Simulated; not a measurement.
Reactions of C₄H₁₃GaN₂O (`C[N](C)[Ga]([OH])[N](C)C`).

Program: an electronic-structure code. Geometries: PBE0-D4/def2-TZVP. ΔE: electronic, gas phase. CCSD(T)/CBS is the MP2 limit (def2-TZVPP, def2-QZVPP) plus CCSD(T) − MP2 in def2-TZVPP, frozen cores. This one scheme is used for every species, atoms too. For atomizations the MP2-based limit and the directly extrapolated one differ by several kJ/mol either way, and by 10 to 25 for some Ge, Se and Sn compounds, so smaller differences from it don't rank the levels. Functionals use def2-TZVPP. No spin–orbit coupling; open shells (•) take unrestricted orbitals. Spin–orbit coupling would lower the free atoms: a little for C, O; clearly for Ga. For Ga outer-core shells are correlated without core-valence functions, so the limit isn't a true one: a few kJ/mol of doubt a bond, and 10 to 20 or more in all where bonds break to atoms. Scalar relativity is left out up to krypton. One conformer a species, not always the lowest.

| reaction | PBE-D4 (kJ/mol) | ωB97M-V (kJ/mol) | r2SCAN-D4 (kJ/mol) | B2PLYP (kJ/mol) | CCSD(T)/CBS(def2) (kJ/mol) |
| --- | --- | --- | --- | --- | --- |
| `C[N](C)[Ga]([OH])[N](C)C` + H₂S → `C[N](C)[Ga]([OH])[SH]` + `CNC` | -68 | -66 | -69 | -67 | -61 |
| `C[N](C)[Ga]([OH])[N](C)C` + H–F → `C[N](C)[Ga]([OH])[F]` + `CNC` | -63 | -69 | -71 | -75 | -55 |
| `C[N](C)[Ga]([OH])[N](C)C` → 4 C• + Ga• + 13 H• + 2 N• + O• | 7949 | 7802 | 7786 | 7712 | 7806 |
| `C[N](C)[Ga]([OH])[N](C)C` + H–F → `C[N](C)[Ga]([F])[N](C)C` + H₂O | -39 | -41 | -42 | -43 | -36 |
| `C[N](C)[Ga]([OH])[N](C)C` + HCl → `C[N](C)[Ga]([Cl])[N](C)C` + H₂O | -74 | -74 | -74 | -71 | -75 |
| `C[N](C)[Ga]([OH])[N](C)C` + NH₃ → `C[N](C)[Ga]([NH2])[OH]` + `CNC` | -2 | -5 | -4 | -8 | -2 |
| `C[N](C)[Ga]([OH])[N](C)C` + HCl → `C[N](C)[Ga]([OH])[Cl]` + `CNC` | -99 | -103 | -105 | -105 | -95 |
| `C[N](C)[Ga]([OH])[N](C)C` + `CNC` → `C[N](C)[Ga]([N](C)C)[N](C)C` + H₂O | 27 | 30 | 31 | 39 | 23 |
| `C[N](C)[Ga]([OH])[N](C)C` + NH₃ → `C[N](C)[Ga]([NH2])[N](C)C` + H₂O | 27 | 27 | 30 | 31 | 23 |

Largest T1 diagnostic: 0.013, for Ga•.

Wall-clock times of runs on species here (2 to 28 atoms): CCSD(T)/def2-QZVPP single point (5 runs), 0.75 to 10 s each on 2 threads; PBE-D4/def2-TZVPP single point (15 runs), 0.2 to 11 s each on 2 to 4 threads, plus one NVIDIA H100 GPU for 9 of the runs; wB97M-V/def2-TZVPP single point (15 runs), 0.55 to 14 s each on 2 to 4 threads, plus one NVIDIA H100 GPU for 9 of the runs; PBE0-D4/def2-TZVP relaxation (15 runs), 0.6 to 69 s each on 2 to 4 threads, plus one NVIDIA H100 GPU for 9 of the runs. The processor was AMD EPYC 7R13 (where recorded). Some hosts and some GPUs were shared, so the times are rough. The program was a development build.
